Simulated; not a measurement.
In(PH3)Et3 (C6H18InP), relaxed as a singlet with RKS r2SCAN-D4/def2-SVP, starting from the GFN2-xTB geometry. Force threshold 0.03 eV/Å.

In the def2 sets In takes a core potential; there is no spin–orbit coupling.

Start:

```xyz
26

In    0.2745    0.9076    0.0046
P    -0.5716   -1.9333    0.0935
H    -0.0295   -2.8639   -0.7745
H    -1.8697   -2.3593   -0.1283
H    -0.4068   -2.7475    1.2005
C    -1.8622    1.5162    0.4988
C    -2.2993    0.8717    1.8067
H    -2.4936    1.1639   -0.3228
H    -1.9781    2.6007    0.5579
H    -3.3548    1.0649    2.0167
H    -2.1585   -0.2146    1.7665
H    -1.7115    1.2547    2.6421
C     0.8518    0.5953   -2.1721
C    -0.3803    0.1726   -2.9603
H     1.6068   -0.1970   -2.2000
H     1.2968    1.4864   -2.6204
H    -0.1307   -0.0854   -3.9927
H    -0.8493   -0.7040   -2.4988
H    -1.1191    0.9755   -2.9807
C     1.7948    0.4287    1.6282
C     2.7667   -0.6170    1.1002
H     1.2471    0.0336    2.4893
H     2.3403    1.3128    1.9648
H     3.4641   -0.9474    1.8743
H     2.2240   -1.4976    0.7387
H     3.3481   -0.2175    0.2680
```

| step | energy (eV) | largest force component (eV/Å) | SCF passes |
| --- | --- | --- | --- |
| 1 | -20966.8105 | 1.072 | 19 |
| 2 | -20967.0164 | 0.420 | 19 |
| 3 | -20967.0504 | 0.267 | 19 |
| 4 | -20967.0645 | 0.049 | 18 |
| 5 | -20967.0667 | 0.033 | 19 |
| 6 | -20967.0682 | 0.019 | 19 |

Force components are those of the run's own axes.

End:

```csv
atom,x (Å),y (Å),z (Å)
In1,0.206,0.698,-0.008
P2,-0.613,-2.084,0.071
H3,-0.019,-3.024,-0.817
H4,-1.960,-2.469,-0.178
H5,-0.447,-2.862,1.251
C6,-1.794,1.450,0.528
C7,-2.313,0.932,1.868
H8,-2.488,1.189,-0.291
H9,-1.745,2.554,0.537
H10,-3.321,1.317,2.114
H11,-2.387,-0.171,1.887
H12,-1.649,1.215,2.703
C13,0.786,0.577,-2.131
C14,-0.368,0.212,-3.063
H15,1.612,-0.151,-2.221
H16,1.217,1.553,-2.419
H17,-0.059,0.147,-4.123
H18,-0.816,-0.766,-2.807
H19,-1.186,0.951,-3.012
C20,1.740,0.413,1.549
C21,2.825,-0.590,1.162
H22,1.233,0.107,2.482
H23,2.189,1.399,1.764
H24,3.585,-0.728,1.955
H25,2.409,-1.593,0.949
H26,3.365,-0.279,0.251
```

By distances, no bond broke or formed. The bond that changes most is In1–C6, from 2.28 to 2.20 Å (atoms count from 1).

No frequencies were taken in this run, so the end may be a saddle point.

It took 35 s on 4 threads of Arm Neoverse V2 on a shared host.
